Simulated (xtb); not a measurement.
B2Cl3, charge +1, singlet, from a rough starting geometry (a state made from the parent by changing its charge); GFN2-xTB (xtb).

The xtb input:
```
$ xtb mol.xyz --gfn 2 --chrg 1 --opt vtight --json

# file mol.xyz
5

Cl     2.47744802    -0.04225782     0.00679295
B      0.94544598    -0.33388996    -0.08669876
B     -0.69301166    -0.18724953    -0.00643792
Cl    -0.69545717     1.55365961     0.16186784
Cl    -2.10553172    -1.07677159    -0.02705143
```

What the program printed (banner, timings and long lists left out):

```
   ID    Z sym.   atoms
    1   17 Cl     1, 4, 5
    2    5 B      2, 3

           -------------------------------------------------
          |                Calculation Setup                |
           -------------------------------------------------

           -------------------------------------------------
          |                 G F N 2 - x T B                 |
           -------------------------------------------------

          ...................................................
          :                      SETUP                      :
          :.................................................:
          :  # basis functions                  38          :
          :  # atomic orbitals                  35          :
          :  # shells                           13          :
          :  # electrons                        26          :
          :  max. iterations                   250          :
          :  Hamiltonian                  GFN2-xTB          :
          :  restarted?                      false          :
          :  GBSA solvation                  false          :
          :  PC potential                    false          :
          :  electronic temp.          300.0000000     K    :
          :  accuracy                    1.0000000          :
          :  -> integral cutoff          0.2500000E+02      :
          :  -> integral neglect         0.1000000E-07      :
          :  -> SCF convergence          0.1000000E-05 Eh   :
          :  -> wf. convergence          0.1000000E-03 e    :
          :  Broyden damping             0.4000000          :
          :  net charge                          1          :
          :  unpaired electrons                  0          :
          ...................................................

 iter      E             dE          RMSdq      gap      omega  full diag
   1    -15.6529563 -0.156530E+02  0.150E+01    2.06       0.0  T
   2    -15.6181889  0.347674E-01  0.860E+00    2.37       1.0  T
   3    -15.4899044  0.128285E+00  0.797E+00    0.92       1.0  T
   4    -15.7352696 -0.245365E+00  0.183E+00    1.95       1.0  T
   5    -15.7443232 -0.905357E-02  0.867E-01    1.93       1.0  T
   6    -15.7457386 -0.141544E-02  0.533E-01    1.93       1.0  T
   7    -15.7459824 -0.243847E-03  0.230E-01    1.92       1.0  T
   8    -15.7461410 -0.158522E-03  0.116E-01    1.91       1.0  T
   9    -15.7461322  0.873786E-05  0.801E-02    1.91       1.0  T
  10    -15.7461598 -0.276057E-04  0.282E-02    1.92       1.6  T
  11    -15.7461605 -0.664564E-06  0.205E-02    1.93       2.2  T
  12    -15.7461619 -0.138338E-05  0.990E-03    1.92       4.5  T
  13    -15.7461623 -0.393873E-06  0.390E-03    1.92      11.5  T
  14    -15.7461623 -0.226499E-07  0.224E-03    1.92      20.0  T
  15    -15.7461623  0.136478E-08  0.212E-03    1.92      21.1  T
  16    -15.7461623 -0.223560E-07  0.396E-04    1.92     112.9  T
  17    -15.7461623 -0.108233E-09  0.944E-05    1.92     473.7  T

   *** convergence criteria satisfied after 17 iterations ***

         :::::::::::::::::::::::::::::::::::::::::::::::::::::
         ::                     SUMMARY                     ::
         :::::::::::::::::::::::::::::::::::::::::::::::::::::
         :: total energy             -15.697390869620 Eh    ::
         :: gradient norm              0.015360537795 Eh/a0 ::
         :: HOMO-LUMO gap              1.923289153767 eV    ::
         ::.................................................::
         :: SCC energy               -15.746161413051 Eh    ::
         :: -> isotropic ES            0.148172162993 Eh    ::
         :: -> anisotropic ES         -0.007918104705 Eh    ::
         :: -> anisotropic XC         -0.006358507504 Eh    ::
         :: -> dispersion             -0.003960000586 Eh    ::
         :: repulsion energy           0.048770543431 Eh    ::
         :: add. restraining           0.000000000000 Eh    ::
         :: total charge               1.000000000000 e     ::
         :::::::::::::::::::::::::::::::::::::::::::::::::::::

      -----------------------------------------------------------
     |                   =====================                   |
     |                        A N C O P T                        |
     |                   =====================                   |
     |               Approximate Normal Coordinate               |
     |                Rational Function Optimizer                |
      -----------------------------------------------------------
      -----------------------------------------------------------
     |                   =====================                   |
     |                        A N C O P T                        |
     |                   =====================                   |
     |               Approximate Normal Coordinate               |
     |                Rational Function Optimizer                |
      -----------------------------------------------------------

          ...................................................
          :                      SETUP                      :
          :.................................................:
          :   optimization level         verytight          :
          :   max. optcycles                   200          :
          :   ANC micro-cycles                  20          :
          :   degrees of freedom                 9          :
          :.................................................:
          :   RF solver                   davidson          :
          :   write xtbopt.log                true          :
          :   linear?                        false          :
          :   energy convergence         0.1000000E-06 Eh   :
          :   grad. convergence          0.2000000E-03 Eh/α :
          :   maxmium RF displ.          1.0000000          :
          :   Hlow (freq-cutoff)         0.1000000E-01      :
[...]
 * total energy  :   -15.6973909 Eh     change       -0.1664269E-10 Eh
 * total energy  :   -15.6965519 Eh     change        0.8389897E-03 Eh
 * total energy  :   -15.6981003 Eh     change       -0.1548437E-02 Eh
 * total energy  :   -15.6981533 Eh     change       -0.5297528E-04 Eh
 * total energy  :   -15.6981884 Eh     change       -0.3511620E-04 Eh
 * total energy  :   -15.6982139 Eh     change       -0.2552238E-04 Eh
 * total energy  :   -15.6982293 Eh     change       -0.1532097E-04 Eh
 * total energy  :   -15.6982437 Eh     change       -0.1442976E-04 Eh
 * total energy  :   -15.6982692 Eh     change       -0.2553785E-04 Eh
 * total energy  :   -15.6982748 Eh     change       -0.5566036E-05 Eh
 * total energy  :   -15.6982757 Eh     change       -0.9500389E-06 Eh
 * total energy  :   -15.6982759 Eh     change       -0.1212700E-06 Eh
 * total energy  :   -15.6982759 Eh     change       -0.4001768E-07 Eh
   *** GEOMETRY OPTIMIZATION CONVERGED AFTER 13 ITERATIONS ***
[...]
          ...................................................

 iter      E             dE          RMSdq      gap      omega  full diag
   1    -15.7511865 -0.157512E+02  0.197E-04    2.04       0.0  T
   2    -15.7511865 -0.162306E-10  0.180E-04    2.04     248.3  T
   3    -15.7511865 -0.570743E-10  0.148E-04    2.04     303.1  T

   *** convergence criteria satisfied after 3 iterations ***

         :::::::::::::::::::::::::::::::::::::::::::::::::::::
         ::                     SUMMARY                     ::
         :::::::::::::::::::::::::::::::::::::::::::::::::::::
         :: total energy             -15.698275896795 Eh    ::
         :: gradient norm              0.000085349604 Eh/a0 ::
         :: HOMO-LUMO gap              2.039453123572 eV    ::
         ::.................................................::
         :: SCC energy               -15.751185727383 Eh    ::
         :: -> isotropic ES            0.146872481685 Eh    ::
         :: -> anisotropic ES         -0.007727064598 Eh    ::
         :: -> anisotropic XC         -0.005774198612 Eh    ::
         :: -> dispersion             -0.003942405617 Eh    ::
         :: repulsion energy           0.052909830589 Eh    ::
         :: add. restraining           0.000000000000 Eh    ::
         :: total charge               1.000000000000 e     ::
         :::::::::::::::::::::::::::::::::::::::::::::::::::::

           -------------------------------------------------
          |                Property Printout                |
           -------------------------------------------------

    * Orbital Energies and Occupations

         #    Occupation            Energy/Eh            Energy/eV
      -------------------------------------------------------------
         1        2.0000           -1.2701980             -34.5638
         2        2.0000           -1.2411149             -33.7725
         3        2.0000           -1.2282248             -33.4217
         4        2.0000           -0.7756854             -21.1075
         5        2.0000           -0.7383376             -20.0912
         6        2.0000           -0.7184528             -19.5501
         7        2.0000           -0.7180680             -19.5396
         8        2.0000           -0.6978816             -18.9903
         9        2.0000           -0.6856963             -18.6587
        10        2.0000           -0.6736385             -18.3306
        11        2.0000           -0.6321543             -17.2018
        12        2.0000           -0.6296562             -17.1338
        13        2.0000           -0.6119826             -16.6529 (HOMO)
        14                         -0.5370340             -14.6134 (LUMO)
        15                         -0.4700722             -12.7913
        16                         -0.4094737             -11.1423
        17                         -0.2720401              -7.4026
        18                         -0.2700659              -7.3489
        19                         -0.2312445              -6.2925
        20                         -0.2301838              -6.2636
        21                         -0.2301592              -6.2630
        22                         -0.2094261              -5.6988
        23                         -0.2060200              -5.6061
        24                         -0.1954730              -5.3191
       ...                                ...                  ...
        35                          0.7582465              20.6329
      -------------------------------------------------------------
                  HL-Gap            0.0749485 Eh            2.0395 eV
             Fermi-level           -0.5745083 Eh          -15.6332 eV

     #   Z          covCN         q      C6AA      α(0)
     1  17 Cl       0.826     0.272    91.339    14.620
     2   5 B        2.159     0.301    32.188    11.729
     3   5 B        2.615     0.301    17.393     7.061
     4  17 Cl       1.236     0.040    98.028    15.148
     5  17 Cl       0.875     0.086    96.626    15.038

 Mol. C6AA /au·bohr⁶  :       1521.987090
 Mol. C8AA /au·bohr⁸  :      62782.598783
 Mol. α(0) /au        :         63.596662

Wiberg/Mayer (AO) data.
largest (>0.10) Wiberg bond orders for each atom

 ---------------------------------------------------------------------------
     #   Z sym  total        # sym  WBO       # sym  WBO       # sym  WBO
 ---------------------------------------------------------------------------
     1  17 Cl   1.984 --     2 B    1.841     4 Cl   0.103
     2   5 B    3.279 --     1 Cl   1.841     3 B    1.028     4 Cl   0.364
     3   5 B    3.486 --     5 Cl   1.432     2 B    1.028     4 Cl   1.010
     4  17 Cl   1.609 --     3 B    1.010     2 B    0.364     5 Cl   0.133
                             1 Cl   0.103
     5  17 Cl   1.634 --     3 B    1.432     4 Cl   0.133
 ---------------------------------------------------------------------------

Topologies differ in total number of bonds
Writing topology from bond orders to xtbtopo.mol

molecular dipole:
                 x           y           z       tot (Debye)
 q only:        0.981      -0.367      -0.002
   full:        1.078       0.044       0.011       2.742
molecular quadrupole (traceless):
                xx          xy          yy          xz          yz          zz
 q only:        8.179       0.601      -3.448      -0.065       0.028      -4.732
  q+dip:       13.565       0.920      -5.826      -0.126       0.059      -7.738
   full:       11.023       0.675      -5.244      -0.094       0.014      -5.779

optimized geometry written to: xtbopt.xyz

           -------------------------------------------------
          | TOTAL ENERGY              -15.698275896795 Eh   |
          | GRADIENT NORM               0.000085349604 Eh/α |
          | HOMO-LUMO GAP               2.039453123572 eV   |
           -------------------------------------------------

normal termination of xtb
```
